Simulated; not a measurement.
Values are calculated unless marked as measured or tabulated.
Species: Fm XCVI. Configuration: [He] 2s2 2p1. Level of theory: scalar-relativistic Kohn-Sham, BLYP, spin-polarised, spherical densities, finite nucleus; open shells are filled with parallel spins first (spin-orbit coupling, left out, can overturn this in heavy ions); Fermi nuclear charge, rms radius 5.89 fm (estimated from 0.836 A^(1/3) + 0.57 fm) (a radial shooting solver on a logarithmic mesh with Libxc functionals).

Unscreened Slater integrals over Kohn-Sham orbitals (hartree). They are taken over the spin-up orbitals.

F0(2p,2p): 19.742
F2(2p,2p): 9.2743
F0(2p,2s): 18.971
G1(2p,2s): 11.085
F0(2p,1s): 27.065
G1(2p,1s): 5.1451
F0(2s,2s): 18.573
F0(2s,1s): 26.752
G0(2s,1s): 3.0434
F0(1s,1s): 80.839

Derived for the open shells (J is the average intra-shell exchange parameter used in DFT+U). 2p: J = F2/5 = 1.855 hartree.

Time and hardware: the calculation behind this needed 0.11 s of wall time on one thread (processor not recorded).
